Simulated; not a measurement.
The numbers below are computed, except where a source is named.
No II, 101 electrons, occupied as [Rn] 5f14 7s1. Level of theory: scalar-relativistic Kohn-Sham, LB94 model potential, spin-polarised, spherical densities, finite nucleus; open shells are filled with parallel spins first (spin-orbit coupling, left out, can overturn this in heavy ions); Fermi nuclear charge, rms radius 5.9 fm (estimated from 0.836 A^(1/3) + 0.57 fm) (a radial shooting solver on a logarithmic mesh with Libxc functionals). Some entries of the table are withheld. Estimate them.

orbital  occ.  eigenvalue (eV)  <1/r> (bohr^-1)  <r^2> (bohr^2)
1s up       1        -150398.1            150.0       0.0001921
1s down     1        -150398.1            150.0       0.0001921
2s up       1        -29335.93            35.44        0.002828
2s down     1        -29335.92            35.44        0.002828
2p up       3        -23358.05            27.67        0.002697
2p down     3        -23358.04            27.67        0.002697
3s up       1        -7655.680            12.89         0.01819
3s down     1        -7655.670            12.89         0.01819
3p up       3        -6035.069            10.76         0.02044
3p down     3        -6035.060            10.76         0.02044
3d up       5        -4847.129            9.849         0.01721
3d down     5        -4847.121            9.849         0.01721
4s up       1        -2070.877            5.644         0.08241
4s down     1        -2070.865            5.644         0.08241
4p up       3        -1545.740            4.808         0.09928
4p down     3        -1545.731            4.808         0.09928
4d up       5        -1093.597            4.338          0.1070
4d down     5        -1093.589            4.338          0.1070
4f up       7        -641.8903            4.004          0.1000
4f down     7        -641.8798            4.004          0.1000
5s up       1        -487.5993            2.647          0.3306
5s down     1        -487.5807            2.647          0.3306
5p up       3        -316.5942            2.223          0.4321
5p down     3        -316.5776            2.223          0.4321
5d up       5        -160.5518            1.866          0.5819
5d down     5        -160.5334            1.866          0.5819
6s down     1         -78.2921            1.113           1.612
6s up       1         -78.2882            1.114           1.606
6p down     3         -39.6477           0.8322           2.733
6p up       3         -39.4232           0.8380           2.690
5f down     7         -19.8507            1.286           1.360
5f up       7         -19.8111            1.291           1.334
7s down     0              (1)           0.3967           11.07
7s up       1              (2)           0.3933           11.40
6d down     0         -12.1220           0.4690           8.410
6d up       0         -11.2763           0.4746           8.448
7p down     0              (3)           0.2930           20.21
7p up       0              (4)           0.2779           22.21
6f down     0          -3.5706           0.1616           60.82
6f up       0          -3.5002           0.1436           73.66

Answer. 
(1) 7s down eigenvalue (eV): -15.6033
(2) 7s up eigenvalue (eV): -14.5660
(3) 7p down eigenvalue (eV): -9.6512
(4) 7p up eigenvalue (eV): -8.9539

Timing: the run behind this took 16 s of wall time on one thread (processor not recorded).
